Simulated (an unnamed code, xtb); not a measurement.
One start relaxed at several levels (xtb for GFN2-xTB, else the unnamed code in def2-TZVP; the unnamed code runs unrestricted): C3H9O2Si (intended: SMILES CO[Si](C)OC), reference geometry (rough xTB geometry).

```xyz
15

C      0.9600    -1.7790     1.1285
O      0.9137    -0.6104     0.3796
Si     0.0725     0.7791     0.6447
C     -1.7858     0.3594     0.8330
O      0.4062     1.7038    -0.6424
C      0.6895     1.3227    -1.9661
H     -0.0323    -2.2301     1.2187
H      1.6262    -2.4753     0.6191
H      1.3437    -1.5830     2.1327
H     -2.1731    -0.0431    -0.1029
H     -1.9392    -0.3854     1.6105
H     -2.3789     1.2316     1.0903
H     -0.0559     1.7734    -2.6242
H      0.6736     0.2398    -2.0854
H      1.6798     1.6965    -2.2361
```
Charge 0, spin multiplicity 2.

Bonds are judged by distance (1.2 times the sum of covalent radii, 1.32 for bridging hydrogen, 1.5 where pieces are held stiffly; atoms across a flat four-ring of two O, N, S or halogen bridges, and doubly bridged s-block atoms, are not joined).

The multiplicity alone is fixed; the levels may sit in different spatial states.

```csv
level,first stationary point,lowering from it (kcal/mol),final structure,point group,C–O bonds (Å),C–Si bonds (Å),O–Si bonds (Å),lowest mode (cm⁻¹),"rough cost (core-s, shared machine)"
GFN2-xTB,minimum,0.0,same bonds,C1,1.391 to 1.393,1.903,1.630 to 1.647,61,-
PBE,minimum,0.0,same bonds,C1,1.424 to 1.427,1.885,1.660 to 1.672,57,1000
B3LYP (VWN5),minimum,0.0,same bonds,C1,1.417 to 1.420,1.882,1.645 to 1.657,58,2000
```

GFN2-xTB: This xTB method has no spin polarisation; the multiplicity only sets the occupations.
PBE, B3LYP (VWN5): At the end point <S²> = 0.75.
